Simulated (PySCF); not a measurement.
A PySCF script (with the pyscf-properties extension) for the NMR shieldings of `InChI=1S/C3H11ClGeSi/c4-1-2-5-3-6/h1-3,5H2,6H3`, on a GFN2-xTB geometry:

```python
import basis_set_exchange as bse
import numpy as np
from pyscf import gto, dft
from pyscf.prop import nmr

atoms = """
Si    2.991494    0.386708   -0.270951
C     1.328942    0.124477    0.607296
Ge   -0.082333   -0.559399   -0.584521
C    -1.850542   -0.793549    0.323200
C    -2.718921    0.427244    0.127868
Cl   -1.755253    1.878063    0.466379
H     3.469481   -0.888806   -0.809706
H     2.839718    1.355012   -1.357836
H     3.952497    0.894501    0.712911
H     1.000674    1.058570    1.058869
H     1.457522   -0.590663    1.420183
H    -0.279693    0.295678   -1.807608
H     0.334626   -1.912545   -1.113023
H    -2.379107   -1.668003   -0.058555
H    -1.683554   -0.959123    1.388865
H    -3.582892    0.448096    0.793580
H    -3.049658    0.515766   -0.906861
"""
names = dict.fromkeys(["Si", "C", "Ge", "Cl", "H"], "pcSseg-1")
basis = {el: gto.basis.parse(bse.get_basis(n, elements=[el], fmt="nwchem")) for el, n in names.items()}
mol = gto.M(atom=atoms, basis=basis, charge=0, verbose=0)
mf = dft.RKS(mol, xc="PBE0")
mf.grids.level = 2
mf.grids.alignment = dft.numint.BLKSIZE   # the property module wants whole blocks of grid points
mf.conv_tol = 1e-9
mf.kernel()

calc = nmr.RKS(mf)   # GIAO
C = mf.mo_coeff
Co = C[:, mf.mo_occ > 0]
resp = mf.gen_response(singlet=True, hermi=2)
def vind(x):   # induced exchange potential for any number of trial vectors
    d = np.einsum("pi,xij,qj->xpq", C, 2 * x.reshape(-1, C.shape[1], Co.shape[1]), Co, optimize=True)
    return np.einsum("xpq,pi,qj->xij", resp(d - d.transpose(0, 2, 1)), C, Co, optimize=True).ravel()
mo1, _ = nmr.rhf.solve_mo1(calc, with_cphf=vind)
sigma = calc.kernel(mo1)
for i, s in enumerate(sigma):   # ppm
    w = np.linalg.eigvalsh((s + s.T) / 2)
    print("%2d %-2s iso %8.1f  s11 %8.1f  s22 %8.1f  s33 %8.1f" % (i, mol.atom_pure_symbol(i), w.mean(), *w))
```

Question: Give the expected output.

Answer: 
```
 0 Si iso    423.0  s11    397.9  s22    401.7  s33    469.4
 1 C  iso    192.8  s11    183.7  s22    195.9  s33    198.8
 2 Ge iso   1465.7  s11   1342.5  s22   1471.4  s33   1583.2
 3 C  iso    162.6  s11    141.5  s22    169.4  s33    176.9
 4 C  iso    136.5  s11    105.7  s22    138.9  s33    165.0
 5 Cl iso    832.2  s11    646.4  s22    814.6  s33   1035.7
 6 H  iso     27.9  s11     24.0  s22     26.2  s33     33.4
 7 H  iso     27.8  s11     23.8  s22     26.6  s33     33.0
 8 H  iso     27.5  s11     23.6  s22     25.0  s33     34.0
 9 H  iso     31.3  s11     24.1  s22     31.3  s33     38.4
10 H  iso     31.6  s11     25.8  s22     29.6  s33     39.5
11 H  iso     27.6  s11     21.2  s22     23.8  s33     37.9
12 H  iso     27.8  s11     20.5  s22     23.3  s33     39.6
13 H  iso     30.3  s11     24.2  s22     28.1  s33     38.6
14 H  iso     30.1  s11     26.0  s22     28.8  s33     35.5
15 H  iso     27.7  s11     21.2  s22     26.5  s33     35.3
16 H  iso     28.0  s11     22.8  s22     26.6  s33     34.7
```

These numbers come from an equivalent density-fitted implementation of the same equations, which agrees with the script to about 0.01 ppm for H and up to a few tenths of a ppm for heavy atoms, so last digits may differ.

Relativistic effects, spin–orbit coupling among them, are left out; they matter for Ge and for the light atoms bonded to it.

Size and cost of the density-fitted run: 195 basis functions, 79 s wall time on 1 thread of an Arm Neoverse N1, shared host; peak memory 1 GiB.
